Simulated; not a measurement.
A set of 12 reactions (redistribution), with CCSD(T)/CBS values in kJ/mol:

| reaction | ΔE |
| --- | --- |
| `C[SiH](O)Cl` + `[CH3][Sb]([NH2])[SiH3]` → `C[Si](O)([SiH3])Cl` + `[CH3][SbH][NH2]` | 36.1 |
| `C[SiH2][AsH2]` + `[O]=[V]([OH])([Cl])[Cl]` → `O[SiH2][AsH2]` + `[CH3][V](=[O])([Cl])[Cl]` | 27.5 |
| `O[SiH]([SiH3])O[SiH3]` + `CO[Si]1(Cl)CO1` → `CO[SiH](O)[SiH3]` + `[SiH3]O[Si]1(Cl)CO1` | -2.6 |
| `NC([SiH3])N[SiH3]` + `C[CH2][GaH][Cl]` → `[SiH3][CH2][GaH][Cl]` + `CNC(N)[SiH3]` | 46.6 |
| `C[CH2][Zn][Cl]` + `[OH][Cd][Cl]` → `[Cl][Zn][Cl]` + `C[CH2][Cd][OH]` | -7.0 |
| `F[Si](F)(F)BCl` + `CO[SiH2]SC` → `CO[Si](F)(F)F` + `CS[SiH2]BCl` | -21.5 |
| `CC[Si]O[SiH3]` + `COB(F)F` → `CC[Si]OC` + `FB(F)O[SiH3]` | 11.5 |
| `C[O][Ge]([F])([F])[F]` + `C=C[Si@H](O)[Si@@H](O)Cl` → `C=[CH][Ge]([F])([F])[F]` + `CO[Si@@H](O)[Si@@H](O)Cl` | -73.9 |
| `[NH2][Nb]([NH2])(=[O])[F]` + `[CH3][In]([NH2])[OH]` → `[NH2][Nb]([NH2])([NH2])=[O]` + `[CH3][In]([OH])[F]` | 40.4 |
| `[SH][Sn]([SH])([Cl])[Cl]` + `[Cl][Ti]([Cl])([Cl])[Cl]` → `[SH][Sn]([Cl])([Cl])[Cl]` + `[SH][Ti]([Cl])([Cl])[Cl]` | 33.0 |
| `[SiH3]S[SiH]1CO1` + `[AlH2][I]` → `I[SiH]1CO1` + `[AlH2][S][SiH3]` | 13.7 |
| `[OH][Al]([Cl])[Br]` + `[F][Zr]([F])([F])[SeH]` → `[OH][Al]([F])[Br]` + `[F][Zr]([F])([Cl])[SeH]` | -7.8 |

Gas-phase electronic energies from the program, PBE0-D4/def2-TZVP geometries. CBS: MP2 limit from def2 TZ/QZ plus the TZ coupled-cluster correction, frozen cores. Functionals use def2-TZVPP. B3LYP here is the variant with VWN-RPA as its local correlation; programs differ in this. def2 core potentials past Kr. For As, Br, Cd, Ga, Ge, I, In, Nb, Sb, Se, Sn, Ti, V, Zr outer-core shells are correlated without core-valence functions, which leaves a few kJ/mol of doubt a bond. Scalar relativity is left out up to krypton. One conformer a species, not always the lowest.

Q: Give the mean, mean absolute and largest difference (level minus CCSD(T)/CBS, kJ/mol) for: PBE-D4, r2SCAN-D4, PBE0-D4, B3LYP-D4, ωB97M-V, PBE, PBE0, B3LYP, HF/def2-TZVPP, MP2/def2-TZVPP, SCS-MP2/def2-TZVPP, MP2/def2-QZVPP, HF/CBS(def2), CCSD/CBS(def2). (Estimate.)

A: the program gave:
```json
{"level": "PBE-D4", "mean": "3.8", "mean absolute": "6.4", "largest": "29.5"}
{"level": "r2SCAN-D4", "mean": "2.8", "mean absolute": "4.0", "largest": "21.3"}
{"level": "PBE0-D4", "mean": "2.4", "mean absolute": "3.9", "largest": "15.8"}
{"level": "B3LYP-D4", "mean": "2.1", "mean absolute": "3.4", "largest": "12.3"}
{"level": "ωB97M-V", "mean": "2.2", "mean absolute": "2.8", "largest": "8.3"}
{"level": "PBE", "mean": "3.6", "mean absolute": "6.4", "largest": "28.7"}
{"level": "PBE0", "mean": "2.2", "mean absolute": "4.1", "largest": "15.2"}
{"level": "B3LYP", "mean": "1.7", "mean absolute": "3.6", "largest": "11.0"}
{"level": "HF/def2-TZVPP", "mean": "-1.1", "mean absolute": "5.4", "largest": "-26.9"}
{"level": "MP2/def2-TZVPP", "mean": "2.6", "mean absolute": "4.3", "largest": "26.2"}
{"level": "SCS-MP2/def2-TZVPP", "mean": "1.7", "mean absolute": "2.8", "largest": "12.7"}
{"level": "MP2/def2-QZVPP", "mean": "2.1", "mean absolute": "3.8", "largest": "22.7"}
{"level": "HF/CBS(def2)", "mean": "-1.6", "mean absolute": "5.1", "largest": "-28.1"}
{"level": "CCSD/CBS(def2)", "mean": "-1.0", "mean absolute": "2.1", "largest": "-14.8"}
```

The largest T1 diagnostic in the set is 0.032, for `[O]=[V]([OH])([Cl])[Cl]` (customary mark 0.02).

CCSD(T)/CBS is a level of theory with its own doubt, and the functionals carry their triple-zeta basis error, so these figures describe this set and don't rank the functionals.

Wall-clock times of runs on species here (3 to 15 atoms): PBE-D4/def2-TZVPP single point (48 runs), 0.6 to 17 s each on 2 to 4 threads, plus one NVIDIA H100 GPU for 4 of the runs; B3LYP-D4/def2-TZVPP single point (48 runs), 0.8 to 26 s each on 2 to 4 threads, plus one NVIDIA H100 GPU for 4 of the runs; CCSD(T)/def2-QZVPP single point (2 runs), 4.8 to 7.5 s each on 2 to 4 threads, plus one NVIDIA H100 GPU for one of the runs; wB97M-V/def2-TZVPP single point (48 runs), 2.6 to 34 s each on 2 to 4 threads, plus one NVIDIA H100 GPU for 4 of the runs; PBE0-D4/def2-TZVP relaxation (48 runs), 3.3 s to 2.2 min each on 2 to 4 threads, plus one NVIDIA H100 GPU for 6 of the runs; CCSD(T)/def2-TZVPP single point (46 runs), 1.6 s to 17 min each on 2 to 4 threads, plus one NVIDIA H100 GPU for 7 of the runs. They ran on various AMD EPYC, Arm Neoverse and Intel Xeon processors (where recorded). Some hosts and some GPUs were shared, and the program was a development build.
